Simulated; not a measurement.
The numbers below are computed, except where a source is named.
Ionisation ladder of palladium, from Pd20+ to Pd26+. Each ion is in the ground configuration listed by NIST, and IE = E(next ion) - E(this ion). Code: a radial shooting solver on a logarithmic mesh with Libxc functionals. Model: Dirac Kohn-Sham, PBE, spin-unpolarised, spherical densities, finite nucleus; open shells are shared between the two j in proportion to 2j + 1; Fermi nuclear charge, rms radius 4.5318 fm.

species  configuration  IE, Delta-SCF (eV)  -e(HOMO) (eV)   HOMO  <r> HOMO (bohr)  IE, NIST (eV)    kind  error (eV)
Pd20+         [Ar] 3d8              940.36         905.38  3d5/2            0.337            933  theory        +7.4
Pd21+         [Ar] 3d7              1006.3         970.46  3d5/2            0.332           1000  theory        +6.3
Pd22+         [Ar] 3d6              1073.8         1037.1  3d5/2            0.327           1065  theory        +8.8
Pd23+         [Ar] 3d5              1142.9         1105.3  3d5/2            0.322           1145  theory        -2.1
Pd24+         [Ar] 3d4              1213.5         1175.0  3d5/2            0.317           1218  theory        -4.5
Pd25+         [Ar] 3d3              1285.5         1246.2  3d5/2            0.313           1290  theory        -4.5
Pd26+         [Ar] 3d2              1359.0         1318.9  3d5/2            0.308           1366  theory        -7.0

Reference values: NIST Atomic Spectra Database (exp. = measured, semi-emp. = semi-empirical, theory = theoretical value adopted there). The ionisation energy per charge of the ion left behind rises most, in proportion, at Pd21+ ([Ar] 3d7), from 44.779 to 45.742 eV. Spin polarisation and multiplet splitting are left out, so open shells lie too high by an amount that depends on their filling. Sharing an open shell by 2j + 1 raises it above the true ground level by a part of the spin-orbit splitting, which enters the differences from NIST.

Beside tabulated values, note that spin-unpolarised runs miss the spin-polarisation part of the exchange energy of open shells.

Run times: 8 timed runs behind this took 0.07 to 3.3 s of wall time each (median 0.07 s), on one thread (processor not recorded).
